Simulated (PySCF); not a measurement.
A PySCF script (with the pyscf-properties extension) for the NMR shieldings of `CN[C@H](C)[GeH2][SiH3]`, C$_{3}$H$_{13}$GeNSi, on a GFN2-xTB geometry:

```python
import basis_set_exchange as bse
import numpy as np
from pyscf import gto, dft
from pyscf.prop import nmr

atoms = """
C    -1.451837   -1.579288   -0.584617
N    -1.111878   -0.182396   -0.734557
C    -0.789364    0.457863    0.533843
C    -0.783848    1.966138    0.345365
Ge    1.041532   -0.170129    1.081091
Si    2.511762   -0.346097   -0.727803
H    -1.732927   -1.987763   -1.554372
H    -2.274328   -1.753213    0.126624
H    -0.573196   -2.117873   -0.221314
H    -1.892376    0.306846   -1.168510
H    -1.536491    0.202044    1.306503
H    -0.077722    2.240195   -0.436428
H    -1.771427    2.328925    0.056506
H    -0.493036    2.460353    1.270238
H     1.499713    0.774604    2.176806
H     0.893197   -1.446963    1.891560
H     3.780782   -0.942241   -0.304920
H     2.802505    0.979059   -1.276834
H     1.949133   -1.180814   -1.786643
"""
names = dict.fromkeys(["C", "N", "Ge", "Si", "H"], "pcSseg-1")
basis = {el: gto.basis.parse(bse.get_basis(n, elements=[el], fmt="nwchem")) for el, n in names.items()}
mol = gto.M(atom=atoms, basis=basis, charge=0, verbose=0)
mf = dft.RKS(mol, xc="PBE0")
mf.grids.level = 2
mf.grids.alignment = dft.numint.BLKSIZE   # the property module wants whole blocks of grid points
mf.conv_tol = 1e-9
mf.kernel()

calc = nmr.RKS(mf)   # GIAO
C = mf.mo_coeff
Co = C[:, mf.mo_occ > 0]
resp = mf.gen_response(singlet=True, hermi=2)
def vind(x):   # induced exchange potential for any number of trial vectors
    d = np.einsum("pi,xij,qj->xpq", C, 2 * x.reshape(-1, C.shape[1], Co.shape[1]), Co, optimize=True)
    return np.einsum("xpq,pi,qj->xij", resp(d - d.transpose(0, 2, 1)), C, Co, optimize=True).ravel()
mo1, _ = nmr.rhf.solve_mo1(calc, with_cphf=vind)
sigma = calc.kernel(mo1)
for i, s in enumerate(sigma):   # ppm
    print("%2d %-2s %9.2f" % (i, mol.atom_pure_symbol(i), np.trace(s) / 3))
```

Task: What does it print?

Result: 
```
 0 C     145.82
 1 N     205.56
 2 C     132.15
 3 C     162.60
 4 Ge   1571.40
 5 Si    467.82
 6 H      28.81
 7 H      29.23
 8 H      29.21
 9 H      31.57
10 H      28.95
11 H      30.18
12 H      30.44
13 H      30.18
14 H      28.17
15 H      27.59
16 H      28.37
17 H      28.16
18 H      28.12
```

These numbers come from an equivalent density-fitted implementation of the same equations, which agrees with the script to about 0.01 ppm for H and up to a few tenths of a ppm for heavy atoms, so last digits may differ.

Relativistic effects, spin–orbit coupling among them, are left out; they matter for Ge and for the light atoms bonded to it.

Size and cost of the density-fitted run: 198 basis functions, 75 s wall time on 1 thread of an Arm Neoverse N1, shared host; peak memory 0.87 GiB.
